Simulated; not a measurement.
Reaction (formal exchange of groups at the In–F bond): `O[SiH2][InH][F]` + `C=O` → `O=[CH][InH][SiH2]O` + H–F

Isolated molecules relaxed with PBE0-D4/def2-TZVP; ΔE leaves out vibrations. CCSD(T)/CBS is the MP2 limit (def2-TZVPP, def2-QZVPP) plus CCSD(T) − MP2 in def2-TZVPP, frozen cores. This one scheme is used for every species. Functionals use def2-TZVPP. HSE06 is defined as in plane-wave codes. def2 core potentials past Kr. For In outer-core shells are correlated without core-valence functions, which leaves a few kJ/mol of doubt a bond. One conformer a species, not always the lowest.

```csv
species,HSE06-D4 energy (Eh)
`O[SiH2][InH][F]`,-656.94794
`C=O`,-114.41437
`O=[CH][InH][SiH2]O`,-670.93361
H–F,-100.39003
```

Work out ΔE.

ΔE = (-670.93361) + (-100.39003) − (-656.94794) − (-114.41437) = 0.03867 Eh = +101.5 kJ/mol. CCSD(T)/CBS gives +104.6 kJ/mol.

Largest T1 diagnostic among the species: 0.016.

From r2SCAN to r2SCAN0 (25 % exact exchange), in def2-TZVPP and without D4, ΔE moves by −5.8 kJ/mol. At CCSD(T), def2-SVP lies +8.6 kJ/mol from the extrapolated value and def2-TZVPP −4.7 kJ/mol. In def2-TZVPP, CCSD(T) changes the Hartree–Fock value by −21.0 kJ/mol (the triples alone add −2.7 kJ/mol) and MP2 changes it by −19.0 kJ/mol.

Wall times of runs on species here (2 to 10 atoms): HSE06-D4/def2-TZVPP single point, 0.45 s on 2 threads; PBE0-D4/def2-TZVP vibrational analysis (4 runs), 1.2 s to 3.1 min each on 2 to 4 threads. They ran on Arm Neoverse V1 or Intel Xeon Platinum 8488C (where recorded). Some hosts were shared with other jobs. The program was a development build.
